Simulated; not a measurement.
Results of a calculation; reference values are marked as such.
Neutral bohrium, configuration [Rn] 5f14 6d5 6f2 (not the ground configuration).

Level of theory: scalar-relativistic Kohn-Sham, PBEsol, spin-polarised, spherical densities, finite nucleus; open shells are filled with parallel spins first (spin-orbit coupling, left out, can overturn this in heavy ions); Fermi nuclear charge, rms radius 5.97 fm (estimated from 0.836 A^(1/3) + 0.57 fm) (a radial shooting solver on a logarithmic mesh with Libxc functionals).

Energy parts (eV):
part                       energy
total                 -1128450.56
kinetic                1438977.94
electron-nucleus      -2957807.27
Hartree                 407136.67
exchange-correlation    -16757.90

Orbitals (lengths in bohr, moments of r in powers of bohr; r(max) is where P^2 peaks; r(90%) holds 90 % of the orbital's charge):
[
 {"orbital": "1s up", "occ.": "1", "eigenvalue (eV)": "-169821.9", "r(max)": "0.005942", "r(90%)": "0.0202"},
 {"orbital": "1s down", "occ.": "1", "eigenvalue (eV)": "-169821.9", "r(max)": "0.005942", "r(90%)": "0.0202"},
 {"orbital": "2s up", "occ.": "1", "eigenvalue (eV)": "-33816.88", "r(max)": "0.03749", "r(90%)": "0.0707"},
 {"orbital": "2s down", "occ.": "1", "eigenvalue (eV)": "-33816.76", "r(max)": "0.03749", "r(90%)": "0.0707"},
 {"orbital": "2p up", "occ.": "3", "eigenvalue (eV)": "-26217.86", "r(max)": "0.03390", "r(90%)": "0.0725"},
 {"orbital": "2p down", "occ.": "3", "eigenvalue (eV)": "-26217.75", "r(max)": "0.03390", "r(90%)": "0.0725"},
 {"orbital": "3s up", "occ.": "1", "eigenvalue (eV)": "-8947.359", "r(max)": "0.1077", "r(90%)": "0.172"},
 {"orbital": "3s down", "occ.": "1", "eigenvalue (eV)": "-8947.318", "r(max)": "0.1077", "r(90%)": "0.172"},
 {"orbital": "3p up", "occ.": "3", "eigenvalue (eV)": "-6904.618", "r(max)": "0.1147", "r(90%)": "0.187"},
 {"orbital": "3p down", "occ.": "3", "eigenvalue (eV)": "-6904.576", "r(max)": "0.1147", "r(90%)": "0.187"},
 {"orbital": "3d up", "occ.": "5", "eigenvalue (eV)": "-5538.473", "r(max)": "0.09467", "r(90%)": "0.177"},
 {"orbital": "3d down", "occ.": "5", "eigenvalue (eV)": "-5538.393", "r(max)": "0.09467", "r(90%)": "0.177"},
 {"orbital": "4s up", "occ.": "1", "eigenvalue (eV)": "-2489.610", "r(max)": "0.2386", "r(90%)": "0.356"},
 {"orbital": "4s down", "occ.": "1", "eigenvalue (eV)": "-2489.514", "r(max)": "0.2386", "r(90%)": "0.356"},
 {"orbital": "4p up", "occ.": "3", "eigenvalue (eV)": "-1827.081", "r(max)": "0.2633", "r(90%)": "0.397"},
 {"orbital": "4p down", "occ.": "3", "eigenvalue (eV)": "-1826.992", "r(max)": "0.2633", "r(90%)": "0.397"},
 {"orbital": "4d up", "occ.": "5", "eigenvalue (eV)": "-1306.688", "r(max)": "0.2658", "r(90%)": "0.419"},
 {"orbital": "4d down", "occ.": "5", "eigenvalue (eV)": "-1306.584", "r(max)": "0.2658", "r(90%)": "0.419"},
 {"orbital": "4f up", "occ.": "7", "eigenvalue (eV)": "-804.8887", "r(max)": "0.2250", "r(90%)": "0.415"},
 {"orbital": "4f down", "occ.": "7", "eigenvalue (eV)": "-804.7904", "r(max)": "0.2250", "r(90%)": "0.415"},
 {"orbital": "5s up", "occ.": "1", "eigenvalue (eV)": "-618.2703", "r(max)": "0.4789", "r(90%)": "0.698"},
 {"orbital": "5s down", "occ.": "1", "eigenvalue (eV)": "-618.0436", "r(max)": "0.4789", "r(90%)": "0.698"},
 {"orbital": "5p up", "occ.": "3", "eigenvalue (eV)": "-400.7946", "r(max)": "0.5430", "r(90%)": "0.807"},
 {"orbital": "5p down", "occ.": "3", "eigenvalue (eV)": "-400.5988", "r(max)": "0.5430", "r(90%)": "0.807"},
 {"orbital": "5d up", "occ.": "5", "eigenvalue (eV)": "-215.9298", "r(max)": "0.6002", "r(90%)": "0.938"},
 {"orbital": "5d down", "occ.": "5", "eigenvalue (eV)": "-215.7330", "r(max)": "0.6003", "r(90%)": "0.937"},
 {"orbital": "5f up", "occ.": "7", "eigenvalue (eV)": "-46.7969", "r(max)": "0.6863", "r(90%)": "1.28"},
 {"orbital": "5f down", "occ.": "7", "eigenvalue (eV)": "-46.2372", "r(max)": "0.6857", "r(90%)": "1.27"},
 {"orbital": "6s up", "occ.": "1", "eigenvalue (eV)": "-108.4448", "r(max)": "0.9762", "r(90%)": "1.49"},
 {"orbital": "6s down", "occ.": "1", "eigenvalue (eV)": "-107.3056", "r(max)": "0.9732", "r(90%)": "1.48"},
 {"orbital": "6p up", "occ.": "3", "eigenvalue (eV)": "-55.1846", "r(max)": "1.193", "r(90%)": "1.92"},
 {"orbital": "6p down", "occ.": "3", "eigenvalue (eV)": "-52.8973", "r(max)": "1.183", "r(90%)": "1.89"},
 {"orbital": "6d up", "occ.": "5", "eigenvalue (eV)": "-15.3826", "r(max)": "1.642", "r(90%)": "2.99"},
 {"orbital": "6d down", "occ.": "0", "eigenvalue (eV)": "-12.0000", "r(max)": "1.614", "r(90%)": "3.04"},
 {"orbital": "6f up", "occ.": "2", "eigenvalue (eV)": "-0.6598", "r(max)": "9.156", "r(90%)": "14.7"}
]

The highest occupied level is 6f up at -0.660 eV. The configuration is held as typed, so some empty levels lie below it. The density falls to 0.001 e/bohr^3 at r = 4.03 bohr. Spin moment in Bohr magnetons: 7. The spin density at the nucleus is -147.1 e/bohr^3 (1s -0.7, 2s -7.7, 3s 2.6, 4s 4.0, 5s 1.2, 6s -146.4).

The calculation behind this took 0.29 s on one thread (processor not recorded).
